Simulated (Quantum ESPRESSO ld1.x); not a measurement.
The run below uses ld1.x (Quantum ESPRESSO 7.5).

```
 &input
    atom='Ac',
    iswitch=1,
    rel=1,
    dft='REVPBE',
    config='[Hg] 6p0 7s0 5f0 6d0',
    verbosity='high',
    prefix='ld1',
    max_out_wfc=37,
    file_charge='ld1.rho',
 /
```

Command: `OMP_NUM_THREADS=1 ld1.x < ld1.in > ld1.out`

Standard output:

```
     Program LD1 v.7.5 starts

     --------------------------- All-electron run ----------------------------

     scalar relativistic calculation

     atomic number is 89.00
     dft =REVPBE   lsd =0 sic =0 latt =0  beta=0.20 tr2=1.0E-14
     Exchange-correlation= REVPBE
                           (   1   4   4   4   0   0   0)
     mesh =2137 r(mesh) =  99.42103 a.u. xmin = -8.00 dx = 0.00800
     1 Ry =  13.60569312 eV, c = 137.03599908

     n l     nl                  e(Ry)          e(Ha)          e(eV)
     1 0     1S 1( 2.00)   -7882.142880235   -3941.071440118-107242.0171801
     2 0     2S 1( 2.00)   -1461.910379357    -730.955189678 -19890.3039948
     2 1     2P 1( 6.00)   -1228.280139849    -614.140069925 -16711.6026519
     3 0     3S 1( 2.00)    -370.791283691    -185.395641846  -5044.8724186
     3 1     3P 1( 6.00)    -305.394940445    -152.697470222  -4155.1098410
     4 0     4S 1( 2.00)     -98.346353005     -49.173176503  -1338.0702988
     4 1     4P 1( 6.00)     -76.961927952     -38.480963976  -1047.1203739
     3 2     3D 1(10.00)    -245.943713089    -122.971856544  -3346.2346858
     5 0     5S 1( 2.00)     -27.450381202     -13.725190601   -373.4814627
     5 1     5P 1( 6.00)     -20.968646034     -10.484323017   -285.2929631
     4 2     4D 1(10.00)     -54.512754405     -27.256377203   -741.6838077
     6 0     6S 1( 2.00)     -10.321397187      -5.160698594   -140.4297627
     5 2     5D 1(10.00)     -13.889116054      -6.944558027   -188.9710508
     4 3     4F 1(14.00)     -30.364007985     -15.182003992   -413.1233746
     6 1     6P 1( 0.00)      -8.405447644      -4.202723822   -114.3619412
     7 0     7S 1( 0.00)      -5.498479200      -2.749239600    -74.8106206
     5 3     5F 1( 0.00)      -7.392008632      -3.696004316   -100.5734010
     6 2     6D 1( 0.00)      -6.240698030      -3.120349015    -84.9090223

     final scf error:  8.7E-15 reached in  34 iterations

     Etot =  -51372.392327 Ry,  -25686.196163 Ha, -698957.004991 eV

     Ekin =   59700.944195 Ry,   29850.472098 Ha,  812272.725875 eV
     Encl = -128774.169975 Ry,  -64387.084988 Ha,-1752061.838849 eV
     Eh   =   18584.146230 Ry,    9292.073115 Ha,  252850.190564 eV
     Exc  =    -883.312777 Ry,    -441.656389 Ha,  -12018.082582 eV

     normalization and overlap integrals

     s(1S/1S) =  1.000000  <r> =   0.0143  <r2> =    0.0003  r(max) =   0.0086
     s(1S/2S) = -0.049925
     s(1S/3S) = -0.021860
     s(1S/4S) = -0.011038
     s(1S/5S) = -0.005433
     s(1S/6S) = -0.002688
     s(1S/7S) = -0.001643
     s(2S/2S) =  1.000000  <r> =   0.0602  <r2> =    0.0043  r(max) =   0.0506
     s(2S/3S) = -0.014316
     s(2S/4S) = -0.006875
     s(2S/5S) = -0.003345
     s(2S/6S) = -0.001650
     s(2S/7S) = -0.001008
     s(2P/2P) =  1.000000  <r> =   0.0556  <r2> =    0.0038  r(max) =   0.0431
     s(2P/3P) = -0.010882
     s(2P/4P) = -0.004978
     s(2P/5P) = -0.002312
     s(2P/6P) = -0.001127
     s(3S/3S) =  1.000000  <r> =   0.1552  <r2> =    0.0276  r(max) =   0.1430
     s(3S/4S) = -0.005090
     s(3S/5S) = -0.002381
     s(3S/6S) = -0.001165
     s(3S/7S) = -0.000710
     s(3P/3P) =  1.000000  <r> =   0.1588  <r2> =    0.0293  r(max) =   0.1453
     s(3P/4P) = -0.004202
     s(3P/5P) = -0.001877
     s(3P/6P) = -0.000908
     s(4S/4S) =  1.000000  <r> =   0.3375  <r2> =    0.1285  r(max) =   0.3209
     s(4S/5S) = -0.001727
     s(4S/6S) = -0.000823
     s(4S/7S) = -0.000499
     s(4P/4P) =  1.000000  <r> =   0.3624  <r2> =    0.1490  r(max) =   0.3421
     s(4P/5P) = -0.001391
     s(4P/6P) = -0.000656
     s(3D/3D) =  1.000000  <r> =   0.1442  <r2> =    0.0243  r(max) =   0.1190
     s(3D/4D) = -0.003088
     s(3D/5D) = -0.001221
     s(3D/6D) = -0.000589
     s(5S/5S) =  1.000000  <r> =   0.7120  <r2> =    0.5661  r(max) =   0.6753
     s(5S/6S) = -0.000531
     s(5S/7S) = -0.000314
     s(5P/5P) =  1.000000  <r> =   0.7998  <r2> =    0.7168  r(max) =   0.7493
     s(5P/6P) = -0.000413
     s(4D/4D) =  1.000000  <r> =   0.3771  <r2> =    0.1637  r(max) =   0.3449
     s(4D/5D) = -0.001006
     s(4D/6D) = -0.000475
     s(6S/6S) =  1.000000  <r> =   1.4619  <r2> =    2.3688  r(max) =   1.3984
     s(6S/7S) = -0.000192
     s(5D/5D) =  1.000000  <r> =   0.9391  <r2> =    0.9971  r(max) =   0.8516
     s(5D/6D) = -0.000285
     s(4F/4F) =  1.000000  <r> =   0.3782  <r2> =    0.1682  r(max) =   0.3010
     s(4F/5F) = -0.000542
     s(6P/6P) =  1.000000  <r> =   1.6746  <r2> =    3.1106  r(max) =   1.6022
     s(7S/7S) =  1.000000  <r> =   2.5803  <r2> =    7.3652  r(max) =   2.6100
     s(5F/5F) =  1.000000  <r> =   1.2996  <r2> =    1.9405  r(max) =   1.1089
     s(6D/6D) =  1.000000  <r> =   2.0342  <r2> =    4.6013  r(max) =   1.9569

     ------------------------ End of All-electron run ------------------------
```

Run on one thread of a shared host, so times are rough (Intel(R) Xeon(R) Processor @ 2.60GHz): 0.72 s of CPU time, 1.8 s wall, 34 iterations on 2137 mesh points.
